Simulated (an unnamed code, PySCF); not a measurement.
C2H3O, charge -1, singlet, at a GFN2-xTB geometry (in this run its highest filled SCF level lies above zero, so its values depend strongly on the basis, on diffuse functions most of all), with bond 4-1 at 1.4 times its length. Base run: CASSCF(4,3)/STO-3G (PySCF).

Here is a job for PySCF.
```python
from pyscf import gto, scf, mcscf
import numpy

mol = gto.Mole()
mol.atom = '''
    C     0.12758253    0.83909514   -0.40587053
    O     0.01305692   -0.00449006    0.83668314
    C     0.01266963   -0.63253186   -0.40519283
    H    -1.36076353    1.41295795   -0.65286595
    H    -0.91341079   -1.19766682   -0.63989719
    H     0.90296421   -1.25478943   -0.60489199
'''
mol.basis = 'sto-3g'
mol.charge = -1
mol.verbose = 4
mol.build()

mf = scf.RHF(mol)
mf.kernel()
mc = mcscf.CASSCF(mf, 3, 4)
mc.fix_spin_(ss=0.0)
mc.kernel()
occ = numpy.linalg.eigvalsh(mc.fcisolver.make_rdm1(mc.ci, mc.ncas, mc.nelecas))[::-1]
ss = mc.fcisolver.spin_square(mc.ci, mc.ncas, mc.nelecas)[0]
print('natural occupations', occ.round(4), ' <S^2>', round(ss, 4))
```

Programs used: unnamed code, PySCF; a row that names a program was run with it.

The base run was repeated with changes; each row names its change, and settings that it needs were set with it.

```
change                                                ΔE vs base (kcal/mol)                      natural occupations  <S^2> of the state
----------------------------------------------------  ---------------------  ---------------------------------------  ------------------
base                                                                  0.000                           2.00 1.90 0.10                0.00
correction = SC-NEVPT2                                                -78.8                           2.00 1.90 0.10                0.00
conv_tol = 1e-5                                                      -0.014                           2.00 1.90 0.10                0.00
orbitals = fixed (CASCI); correction = SC-NEVPT2                      -76.0                           2.00 1.95 0.05                0.00
state_average = 2 states                                               1.54                                        -                   -
active space = 2 electrons, 4 orbitals                                 1.12                      1.90 0.10 0.00 0.00                0.00
code = unnamed; correction = SC-NEVPT2, all electrons                      …                                        -                   -
active space = 6 electrons, 8 orbitals                               -37.16  1.97 1.95 1.90 0.10 0.05 0.03 0.00 0.00                0.00
fix_spin_ = off                                                       0.000                           2.00 1.90 0.10                0.00
active space = 6 electrons, 7 orbitals                               -36.88       1.97 1.95 1.90 0.10 0.05 0.03 0.00                0.00
code = unnamed                                                        -0.010                                        -                   -
```

Problem. Some entries are withheld; supply them.

Solution. 
- code = unnamed; correction = SC-NEVPT2, all electrons, ΔE vs base (kcal/mol): -78.5

Active orbitals are taken around the Fermi level unless the row says otherwise; CASSCF can end in different local minima, and two programs can end on different orbitals. State-averaged rows give the lowest state.
